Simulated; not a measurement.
Basis sets compared for TaS(NMe2)3 (C₆H₁₈N₃STa). The state is a singlet with charge 0. Geometry PBE-D4/def2-SVP. The program on 2 threads of AMD EPYC 7R13 on a shared host and a share (18 GiB) of an NVIDIA H100 80GB HBM3; times are rough, and most runs start from earlier orbitals.

Cartesian coordinates in Å:
```
Ta -0.034 -0.002 0.896
S -0.120 0.009 3.103
N 1.634 -0.900 0.244
C 2.188 -0.601 -1.065
C 2.456 -1.827 1.007
H 3.204 -0.144 -0.990
H 1.548 0.114 -1.623
H 2.285 -1.522 -1.690
H 2.009 -2.015 2.001
H 2.558 -2.805 0.477
H 3.486 -1.425 1.161
N -0.049 1.866 0.171
C -0.518 2.151 -1.174
C 0.319 3.067 0.907
H -1.417 2.813 -1.167
H -0.801 1.221 -1.710
H 0.265 2.664 -1.783
H 0.652 2.809 1.930
H 1.146 3.615 0.396
H -0.543 3.771 0.993
N -1.604 -0.973 0.117
C -2.872 -1.212 0.792
C -1.544 -1.580 -1.201
H -3.724 -0.782 0.213
H -2.869 -0.753 1.799
H -3.069 -2.304 0.911
H -0.567 -1.388 -1.691
H -1.677 -2.687 -1.152
H -2.341 -1.181 -1.874
```

In the def2 sets Ta takes a core potential; there is no spin–orbit coupling. Single mean-field runs in def2-TZVP are fitted with def2-universal-jkfit.

Binding counts from free atoms (Ta quartet, S triplet, N quartet, C triplet, H doublet) in the same basis, without a counterpoise term.

```
           level  functions  energy (Eh)  HOMO (eV)  LUMO (eV)  binding per atom (eV)  wall time
 PBE-D4/def2-SVP        266    -858.0155      -4.86      -1.29                   4.20       11 s
PBE0-D4/def2-SVP        266    -858.0474      -6.09      -0.55                   4.12      9.5 s
```

**Question.** Estimate the rows for PBE-D4/def2-TZVP (with forces), PBE0-D4/def2-TZVP (with forces).

**Answer.** 
| level | functions | energy (Eh) | HOMO (eV) | LUMO (eV) | binding per atom (eV) | wall time |
| --- | --- | --- | --- | --- | --- | --- |
| PBE-D4/def2-TZVP (with forces) | 464 | -858.6059 | -4.96 | -1.43 | 4.17 | 15 s |
| PBE0-D4/def2-TZVP (with forces) | 464 | -858.6294 | -6.15 | -0.66 | 4.08 | 11 s |
